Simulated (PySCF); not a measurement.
C7H13FO.
Cartesian coordinates in Å at the PBE0-D3(BJ)/def2-SVP level; atoms count from 1:
```
atom  x, y, z in Å
C1    -1.4306   -0.8829    0.8193
C2    -0.7204    0.0074   -0.2036
C3    -1.7536    0.9099   -0.8811
C4    -0.0498   -0.8701   -1.2633
C5     0.3024    0.9194    0.5033
C6     1.5121    0.2218    1.1093
C7     2.6460    0.0279    0.1504
O8     2.8527    0.5870   -0.8722
F9     3.5149   -0.8867    0.6110
H10   -1.9465   -0.2796    1.5835
H11   -0.7306   -1.5574    1.3376
H12   -2.1848   -1.5162    0.3264
H13   -2.5349    0.3128   -1.3772
H14   -2.2480    1.5684   -0.1489
H15   -1.2812    1.5482   -1.6443
H16    0.6579   -1.5879   -0.8175
H17   -0.8058   -1.4617   -1.8032
H18    0.5028   -0.2657   -1.9977
H19   -0.2258    1.4714    1.2973
H20    0.6677    1.6737   -0.2124
H21    1.9367    0.8207    1.9345
H22    1.2693   -0.7516    1.5621
```

All values: PBE0/pcSseg-1 (PySCF, non-relativistic), on one gas-phase PBE0-D3(BJ)/def2-SVP geometry that isn't relaxed in the solvent. The solvent is an IEF-PCM continuum (cavity from Bondi-type radii × 1.2). Specific hydrogen bonds and non-electrostatic terms are outside this model.

Gas phase at PBE0/pcSseg-1: HOMO -8.83 eV, LUMO -0.28 eV, dipole 2.87 D.

Question: What does the continuum do to the energy, the frontier levels and the dipole at PBE0/pcSseg-1 in chloroform and acetone?

Answer: 
```csv
solvent,ε,E(solvent) − E(gas) (kcal/mol),polarisation term (kcal/mol),distortion of the solute (kcal/mol),HOMO (eV),LUMO (eV),dipole (D)
chloroform,4.711,-3.32,-3.69,0.37,-8.81,-0.27,3.39
acetone,20.49,-4.45,-5.13,0.68,-8.77,-0.27,3.59
```

The first energy column is the sum of the next two and covers electrostatics alone. From chloroform to acetone the lowering changes by a factor 1.34, Onsager's factor (ε − 1)/(2ε + 1) by 1.30 and ε itself by 4.3.

Question: Which radius a makes the point-dipole formula ΔE = −[(ε − 1)/(2ε + 1)]·μ²/a³ give the value in acetone, with the gas-phase dipole?

Answer: μ = 1.131 au and |ΔE| = 0.00709 Eh give a = 2.32 Å; the farthest nucleus lies 3.68 Å from the centroid of the nuclei, so such a sphere wouldn't even hold the nuclei. The formula assumes a rigid point dipole at the centre of a sphere.

Question: Give the dipole vector in the frame of the coordinates (D, pointing from negative to positive charge), gas and acetone.

Answer: Gas (-2.19, 0.05, 1.86), solvent (-2.51, -0.04, 2.56). Its length changes by +25 % and its direction by 6°.

Question: Which Hirshfeld charges (PBE0/pcSseg-1) respond most in acetone (means over atoms taken as equivalent)?

Answer: 
| atoms | environment | gas (e) | solvent (e) | change |
| --- | --- | --- | --- | --- |
| O8 | carbonyl oxygen | -0.219 | -0.247 | -0.028 |
| H21/H22 | methylene hydrogen | +0.055 | +0.065 | +0.010 |
| C7 | acyl halide carbon | +0.244 | +0.250 | +0.006 |
| F9 | acyl fluorine | -0.088 | -0.092 | -0.004 |
| C6 | sp3 carbon next to a carbonyl | -0.072 | -0.068 | +0.004 |
| C1/C3/C4 | methyl carbon | -0.116 | -0.118 | -0.002 |
| C2 | quaternary sp3 carbon | +0.027 | +0.028 | +0.001 |
| C5 | chain CH2 carbon | -0.065 | -0.064 | +0.001 |
| H19/H20 | methylene hydrogen | +0.037 | +0.039 | +0.002 |
| H10 (×9) | methyl hydrogen | +0.037 | +0.038 | +0.001 |

Question: Which Mayer bond orders change most in acetone?

Answer: 
```tsv
bond	length (Å)	gas	solvent	change
C7–O8	1.184	2.053	2.029	-0.024
C6–H21	1.105	0.920	0.909	-0.011
C6–C7	1.498	1.011	1.021	+0.010
C6–H22	1.101	0.924	0.918	-0.006
C5–C6	1.522	1.024	1.028	+0.004
C1–C2	1.531	1.006	1.008	+0.002
C7–F9	1.343	0.970	0.968	-0.002
C4–H16	1.102	0.954	0.952	-0.002
```

Time and hardware: 3 timed runs behind this (PBE0/pcSseg-1 NMR shielding; inputs of 22 atoms) needed 33 to 36 s of wall time each, on one thread of Arm Neoverse V2. The hosts were shared, so the times are rough.
